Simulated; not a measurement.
Mulliken charges of `C[S][GaH][Cl]` from r2SCAN/def2-TZVPP (PBE0-D4/def2-TZVP geometry).

```tsv
atom	x (Å)	y (Å)	z (Å)	charge (e)
C1	-0.218	1.338	-0.338	-0.134
S2	0.752	0.543	0.979	-0.199
Ga3	0.453	-1.584	0.637	0.380
Cl4	-0.859	-2.119	-0.982	-0.296
H5	-0.981	0.669	-0.731	0.088
H6	-0.693	2.217	0.096	0.089
H7	0.447	1.645	-1.144	0.091
H8	1.100	-2.710	1.482	-0.019
```

Problem. By hand: the dipole of these point charges (1 e Å = 4.8032 D).

Solution. Σ q r = (0.178, 0.195, 0.195) e Å, of length 0.328 e Å = 1.58 D.

Problem. How does the dipole of the full density compare? (Estimate.)

Solution. The program gave: (0.040, 0.194, 0.022) e Å, 0.96 D; the point charges give 1.65 times that, at 41° from its direction.

Point charges leave out the atoms' own dipoles, such as those of lone pairs, and Mulliken's split depends on the basis, so the two needn't agree.

Wall times of runs on this molecule (8 atoms): PBE0-D4/def2-TZVPP single point, 3.2 s; PBE0-D4/def2-TZVP relaxation, 28 s; PBE0-D4/def2-TZVP vibrational analysis, 2.1 min. They ran on 4 threads (processor not recorded). The program was a development build.
